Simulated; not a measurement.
Species: Pu II. Configuration: [Rn] 5f4 6d3 (not the ground configuration).

All-electron calculation, non-relativistic Kohn-Sham, BLYP, spin-polarised, spherical densities, point nucleus; open shells are filled with parallel spins first (spin-orbit coupling, left out, can overturn this in heavy ions); relativity is left out, which matters for an element this heavy. Program: a radial shooting solver on a logarithmic mesh with Libxc functionals.

Energy parts (hartree):
| part | energy |
|---|---|
| total | -27013.2346 |
| kinetic | 27008.8128 |
| electron-nucleus | -64045.2684 |
| Hartree | 10474.7036 |
| exchange-correlation | -451.4826 |

Orbitals (lengths in bohr, moments of r in powers of bohr):
orbital	occ.	eigenvalue (hartree)	<1/r>
1s up	1	-3861.080	93.44
1s down	1	-3861.080	93.44
2s up	1	-672.8507	22.18
2s down	1	-672.8469	22.18
2p up	3	-651.4943	22.23
2p down	3	-651.4917	22.23
3s up	1	-171.0098	8.748
3s down	1	-170.9852	8.748
3p up	3	-160.5123	8.715
3p down	3	-160.4897	8.715
3d up	5	-140.8898	8.668
3d down	5	-140.8724	8.669
4s up	1	-43.86114	3.977
4s down	1	-43.85082	3.977
4p up	3	-38.98093	3.902
4p down	3	-38.96983	3.903
4d up	5	-29.87088	3.755
4d down	5	-29.85738	3.755
4f up	7	-17.22479	3.527
4f down	7	-17.20437	3.527
5s up	1	-9.89171	1.860
5s down	1	-9.80366	1.865
5p up	3	-7.97528	1.772
5p down	3	-7.88335	1.777
5d up	5	-4.60973	1.576
5d down	5	-4.51057	1.580
5f up	4	-0.76227	1.129
5f down	0	-0.65859	1.126
6s up	1	-1.63753	0.8046
6s down	1	-1.54737	0.8000
6p up	3	-1.08945	0.7132
6p down	3	-1.00530	0.7067
6d up	3	-0.33107	0.4821
6d down	0	-0.27075	0.4580

The highest occupied level is 6d up at -9.009 eV. The configuration is held as typed, so some empty levels lie below it. The spin density at the nucleus is -2.066 e/bohr^3 (1s -0.008, 2s -0.292, 3s -0.686, 4s 0.190, 5s -2.693, 6s 1.423). Spin moment in Bohr magnetons: 7. The density falls to 0.001 e/bohr^3 at r = 4.44 bohr. The electron density at the nucleus is 6e+05 e/bohr^3. Virial ratio -V/T = 2.00016. Summed over all electrons, <r^2> = 76.62 bohr^2, which gives a Langevin (diamagnetic) susceptibility term of -60.7 x 10^-6 cm^3/mol.

Time and hardware: the calculation behind this took 0.25 s on one thread (processor not recorded).
